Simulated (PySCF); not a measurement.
Si(F)3(GeH3) (F3GeH3Si), SMILES F[Si](F)(F)[GeH3]. Atoms are numbered in the order given.

```xyz
8

F      1.4956     0.0054    -1.4842
Si     0.0000     0.0000    -0.8865
F     -0.7525     1.2925    -1.4842
F     -0.7431    -1.2979    -1.4842
Ge     0.0000     0.0000     1.4568
H      0.7420     1.2440     1.9554
H      0.7063    -1.2646     1.9554
H     -1.4484     0.0206     1.9554
```

Coordinates come from a ωB97X-D3(BJ)/def2-SVP optimisation. This is a generated structure with no PubChem entry under its InChIKey; it may be hypothetical.

These are B3LYP/def2-TZVP (PySCF) values and carry that method's errors.

ESP charges are fitted to the potential on shells at 1.4 to 2.0 van der Waals radii. Atomic charges (e):

| atom | Mulliken | Löwdin | meta-Löwdin | IAO | ESP fit |
|---|---|---|---|---|---|
| F1 | -0.30 | 0.02 | -0.49 | -0.52 | -0.26 |
| Si2 | 0.90 | -0.19 | 1.48 | 1.60 | 0.80 |
| F3 | -0.30 | 0.02 | -0.49 | -0.52 | -0.26 |
| F4 | -0.30 | 0.02 | -0.49 | -0.52 | -0.26 |
| Ge5 | -0.04 | 0.27 | 0.09 | 0.15 | -0.08 |
| H6 | 0.02 | -0.04 | -0.03 | -0.06 | 0.02 |
| H7 | 0.02 | -0.04 | -0.03 | -0.06 | 0.02 |
| H8 | 0.02 | -0.04 | -0.03 | -0.06 | 0.02 |
